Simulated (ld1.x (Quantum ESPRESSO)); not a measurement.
Pseudopotential generation for Rn (Z = 86): RRKJ, PBE, scalar-relativistic.

ld1.x (Quantum ESPRESSO) 7.5 input, shortened:

```
&input
   title='Rn', zed=86., rel=1, dft='PBE', iswitch=3,
   config='[Xe] 4f14 5d10 6s2 6p6'
 /
 &inputp
   pseudotype=2, tm=.false., rho0=0.001, lloc=1,
   nlcc=.false.
 /
3
6S  1  0   2.00   0.00  1.40  1.40  0.0
5D  3  2  10.00   0.00  1.05  1.05  0.0
5P  2  1   6.00   0.00  0.85  0.85  0.0
 &test
   configts(1)='5p6 5d10 6s2 6p6'
 /
```

Occupied shells without a wave of their own: 6p. They enter only through the test configuration that unscreens the potential.

All-electron outer shells of the reference configuration (PBE, scalar-relativistic, ld1.x):

```tsv
shell	level (eV)	outermost node (bohr)	outermost maximum (bohr)
4f	-216.66	–	0.32
5s	-201.65	0.42	0.72
5p	-127.78	0.45	0.81
5d	-46.27	0.48	0.94
6s	-21.88	0.90	1.64
6p	-7.71	1.04	2.06
```

Q: Does the generator finish with these settings?

A: No. ld1.x (Quantum ESPRESSO) 7.5 stopped with "compute_chi: n is too large": the Bessel-function wave could not be built (negative determinant in compute_phi), and the routine for χ then failed on it.

Timing: the calculation behind this lasted 0.16 s of wall time on one thread (processor not recorded).
